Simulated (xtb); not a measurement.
Cl4Hf, charge -1, doublet, at a GFN2-xTB geometry (such geometries of metal compounds can be far from the true shape) (the multiplicity is a formal guess). Base run: GFN2-xTB (xtb).

Geometry (Å):
```xyz
5

Hf     0.0000     0.0000     0.0000
Cl     1.8237    -0.5921    -1.2673
Cl     0.6813     0.4960     2.1383
Cl    -1.0123     1.8428    -0.9284
Cl    -1.4928    -1.7467     0.0573
```
Charge -1, spin multiplicity 2.
All else is at xtb's defaults.
Base energy -20.15809 Eh.

The base run was repeated with changes; each row names its change, and settings that it needs were set with it.

```tsv
change	ΔE vs base (eV)	SCF cycles
base	0.00	14
charge = -1; multiplicity = 6	7.29	19
charge = 1; multiplicity = 2	22.38	32
charge = 0; multiplicity = 3	10.30	20
charge = -2; multiplicity = 1	-2.61	11
charge = -1; multiplicity = 4	3.21	18
charge = 0; multiplicity = 1	7.52	21
```

All states are at the same geometry, so the differences are vertical. In GFN-xTB differences between charges lack an empirical shift and aren't ionisation energies, and spin states lack spin polarisation.
